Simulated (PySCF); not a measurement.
# Rf⁶¹⁺: ionisation energy

Rf⁶¹⁺ [Kr] 4d7 [4d3/2^4 4d5/2^3, M_J = 9/2] → Rf⁶²⁺ [Kr] 4d6 [4d3/2^4 4d5/2^2, M_J = 4], as a difference of total energies. Calculation: PySCF 2.14, in an uncontracted even-tempered set (16 s from 11 bohr⁻², ratio 2.8; 14 p from 14 bohr⁻², ratio 2.8; 9 d from 14 bohr⁻², ratio 2.8; 3 f from 57 bohr⁻², ratio 3); the two-component X2C-1e Hamiltonian. Correlated levels: [Ar] 3d10 frozen; the 88 highest virtual spinors dropped. "Screened" scales the spin-orbit matrix elements by Boettger's factors to mimic the two-electron term; Breit and QED terms are absent.

| method | ionisation energy (eV) |
| --- | --- |
| GHF (spin-free) | 4154.1 |
| GMP2 (spin-free) | 4154.4 |
| GHF (screened spin-orbit) | 4114.0 |
| GMP2 (screened spin-orbit) | 4113.8 |

Breit and QED terms and the two-electron picture change are absent.

The spin-free rows relax to the high-spin LS determinant and lack the spin-orbit shift.

The labels give the starting determinants; with spin-orbit coupling the two ends relaxed to ⟨J²⟩ = 24.75, ⟨L²⟩ = 16.99, ⟨S²⟩ = 2.73 and ⟨J²⟩ = 20.00, ⟨L²⟩ = 14.24, ⟨S²⟩ = 2.97.

For comparison: 4116 ± 12 eV (theoretical estimate listed by NIST; NIST Atomic Spectra Database, ionization energies).
